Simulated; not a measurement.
Reactions of CH3BF2S (`CSB(F)F`).

Computed with an electronic-structure code on PBE0-D4/def2-TZVP structures; ΔE is electronic, products minus reactants. CCSD(T)/CBS adds triple-zeta CCSD(T) − MP2 to the extrapolated MP2 energy (def2 sets, frozen cores). This one scheme is used for every species. Functionals use def2-TZVPP. B3LYP here is the variant with VWN-RPA as its local correlation; programs differ in this. For Se outer-core shells are correlated without core-valence functions, which leaves a few kJ/mol of doubt a bond. Scalar relativity is left out up to krypton. Each species was taken in one conformer, which may not be the lowest.

```tsv
reaction	B3LYP-D4 (kcal/mol)	PBE-D4 (kcal/mol)	CCSD(T)/CBS(def2) (kcal/mol)
`CSB(F)F` + `C=[C](O)[AlH2]` → `F[B](F)[AlH2]` + `C=C(O)SC`	29.9	28.2	29.9
`CSB(F)F` + `C[SeH]` → `C[Se]B(F)F` + CH₃SH	2.2	2.1	1.5
`CSB(F)F` + `CBBO` → `CBBOC` + `FB(F)S`	8.6	9.7	9.9
`CSB(F)F` + `COBS` → `COB(F)F` + `CSBS`	-5.0	-4.8	-5.5
`CSB(F)F` + `FBCF` → `FBB(F)F` + `CSCF`	30.5	29.9	30.2
`CSB(F)F` + `N=C=O` → `O=C=NB(F)F` + CH₃SH	-7.9	-5.3	-7.0
`CSB(F)F` + `CCC(C)Cl` → `CC(Cl)B(F)F` + `CCSC`	18.8	19.1	19.4
`CSB(F)F` + H₂Se → `FB(F)[SeH]` + CH₃SH	3.4	3.3	2.7
`CSB(F)F` + `CC(=O)O[SiH3]` → `CC(=O)OB(F)F` + `CS[SiH3]`	0.4	0.4	0.6
`CSB(F)F` + `CC(C)S` → `CC(C)B(F)F` + `CSS`	10.3	10.4	11.3
```

Largest T1 diagnostic: 0.018, for `N=C=O`.

Wall-clock times of runs on species here (3 to 14 atoms): PBE-D4/def2-TZVPP single point (29 runs), 0.4 to 7.5 s each on 2 to 4 threads; PBE0-D4/def2-TZVP vibrational analysis (28 runs), 4.5 s to 3.9 min each on 2 to 4 threads, plus one NVIDIA H100 GPU for one of the runs. They ran on various AMD EPYC, Arm Neoverse and Intel Xeon processors (where recorded). Some hosts and some GPUs were shared, and the program was a development build.
